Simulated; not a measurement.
Tl4+, configuration [Xe] 4f14 5d9 (the NIST ground configuration). All-electron calculation, scalar-relativistic Kohn-Sham, exchange-only PBE, spin-polarised, spherical densities, finite nucleus; open shells are filled with parallel spins first (spin-orbit coupling, left out, can overturn this in heavy ions); Fermi nuclear charge, rms radius 5.4759 fm. Program: a radial shooting solver on a logarithmic mesh with Libxc functionals.

Radial electron density D(r) = 4 pi r^2 rho(r):

| r (bohr) | D(r) (e/bohr) | spin D(r) |
|---|---|---|
| 0.00096 | 11.00 | -0.0000308 |
| 0.001118 | 13.71 | -0.0000382 |
| 0.001291 | 16.82 | -0.0000467 |
| 0.001491 | 20.53 | -0.0000568 |
| 0.001735 | 25.21 | -0.0000693 |
| 0.002004 | 30.44 | -0.0000831 |
| 0.002333 | 36.86 | -0.0000999 |
| 0.002694 | 43.82 | -0.000118 |
| 0.003112 | 51.62 | -0.000137 |
| 0.003622 | 60.66 | -0.000159 |
| 0.004183 | 69.81 | -0.000181 |
| 0.00487 | 79.74 | -0.000204 |
| 0.005624 | 88.97 | -0.000225 |
| 0.006496 | 97.49 | -0.000243 |
| 0.007562 | 105.0 | -0.000259 |
| 0.008733 | 110.1 | -0.000271 |
| 0.01017 | 112.8 | -0.000281 |
| 0.01174 | 112.6 | -0.000286 |
| 0.01356 | 109.9 | -0.000284 |
| 0.01579 | 105.6 | -0.000257 |
| 0.01823 | 101.7 | -0.000167 |
| 0.02122 | 100.0 | 0.000102 |
| 0.02451 | 102.7 | 0.000722 |
| 0.02831 | 110.6 | 0.00205 |
| 0.03295 | 123.7 | 0.00487 |
| 0.03806 | 137.8 | 0.00978 |
| 0.04431 | 149.5 | 0.0185 |
| 0.05117 | 153.1 | 0.0313 |
| 0.05909 | 147.6 | 0.0489 |
| 0.06879 | 134.9 | 0.0715 |
| 0.07945 | 123.3 | 0.0932 |
| 0.09176 | 119.5 | 0.109 |
| 0.1068 | 126.6 | 0.109 |
| 0.1234 | 138.1 | 0.0882 |
| 0.1436 | 142.8 | 0.0472 |
| 0.1659 | 132.0 | 0.00755 |
| 0.1915 | 109.4 | -0.00579 |
| 0.223 | 86.96 | 0.0328 |
| 0.2575 | 79.67 | 0.115 |
| 0.2998 | 86.60 | 0.202 |
| 0.3462 | 94.46 | 0.226 |
| 0.3999 | 91.20 | 0.162 |
| 0.4655 | 73.97 | 0.0449 |
| 0.5376 | 53.10 | -0.0119 |
| 0.6259 | 36.25 | 0.0844 |
| 0.7228 | 28.14 | 0.337 |
| 0.8347 | 24.74 | 0.660 |
| 0.9718 | 21.83 | 0.927 |
| 1.122 | 17.77 | 1.00 |
| 1.307 | 12.59 | 0.886 |
| 1.509 | 8.028 | 0.658 |
| 1.743 | 4.540 | 0.412 |
| 2.029 | 2.169 | 0.207 |
| 2.343 | 0.9307 | 0.0891 |
| 2.727 | 0.3159 | 0.0292 |
| 3.15 | 0.09086 | 0.00790 |
| 3.638 | 0.02003 | 0.00159 |
| 4.235 | 0.002885 | 0.000199 |
| 4.891 | 0.0003168 | 0.0000182 |

D(r) has 4 maxima, at r = 0.0108, 0.0504, 0.140, 0.360 bohr, and minima at 0.0211, 0.0896, 0.255 bohr, inside which lie 1.89, 10.96, 30.03 electrons.

Timing: the run behind this took 0.3 s of wall time on one thread (processor not recorded).
